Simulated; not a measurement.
The numbers below are computed, except where a source is named.
All-electron atom: Ta3+ in [Xe] 4f14 5d2.

Level of theory: scalar-relativistic Kohn-Sham, XLYP, spin-polarised, spherical densities, finite nucleus; open shells are filled with parallel spins first (spin-orbit coupling, left out, can overturn this in heavy ions); Fermi nuclear charge, rms radius 5.3507 fm (a radial shooting solver on a logarithmic mesh with Libxc functionals).

Energy parts (Ry):
| part | energy |
|---|---|
| total | -31204.8658 |
| kinetic | 34275.6361 |
| electron-nucleus | -76908.8855 |
| Hartree | 12060.7258 |
| exchange-correlation | -632.3423 |

Orbitals (lengths in bohr, moments of r in powers of bohr):
| orbital | occ. | eigenvalue (Ry) | <1/r> |
|---|---|---|---|
| 1s down | 1 | -4952.806 | 85.41 |
| 1s up | 1 | -4952.806 | 85.41 |
| 2s up | 1 | -852.7157 | 19.96 |
| 2s down | 1 | -852.7090 | 19.96 |
| 2p up | 3 | -747.7115 | 18.15 |
| 2p down | 3 | -747.7061 | 18.15 |
| 3s up | 1 | -196.9164 | 7.387 |
| 3s down | 1 | -196.9150 | 7.387 |
| 3p up | 3 | -165.6733 | 6.836 |
| 3p down | 3 | -165.6716 | 6.836 |
| 3d up | 5 | -129.1658 | 6.464 |
| 3d down | 5 | -129.1618 | 6.464 |
| 4s up | 1 | -41.77308 | 3.135 |
| 4s down | 1 | -41.76757 | 3.135 |
| 4p up | 3 | -31.52109 | 2.851 |
| 4p down | 3 | -31.51601 | 2.851 |
| 4d up | 5 | -18.38735 | 2.532 |
| 4d down | 5 | -18.38117 | 2.532 |
| 5s up | 1 | -7.44167 | 1.214 |
| 5s down | 1 | -7.37625 | 1.220 |
| 5p up | 3 | -4.96187 | 1.021 |
| 5p down | 3 | -4.87566 | 1.026 |
| 4f up | 7 | -3.87660 | 2.002 |
| 4f down | 7 | -3.86067 | 2.008 |
| 5d up | 2 | -2.18526 | 0.6924 |
| 5d down | 0 | -2.09130 | 0.6856 |
| 6s up | 0 | -2.04312 | 0.4773 |
| 6s down | 0 | -1.99608 | 0.4690 |
| 6p up | 0 | -1.51201 | 0.3957 |

The highest occupied level is 5d up at -29.732 eV. Spin moment in Bohr magnetons: 2. The spin density at the nucleus is -8.943 e/bohr^3 (1s -0.042, 2s -0.620, 3s 0.136, 4s 0.660, 5s -9.078). The density falls to 0.001 e/bohr^3 at r = 3.39 bohr. Summed over all electrons, <r^2> = 35.03 bohr^2, which gives a Langevin (diamagnetic) susceptibility term of -27.7 x 10^-6 cm^3/mol. The electron density at the nucleus is 1.395e+06 e/bohr^3 (large components only).

The calculation behind this took 0.43 s (wall time) on one thread of Arm Neoverse N1. The host was shared with other jobs, which can slow a run.
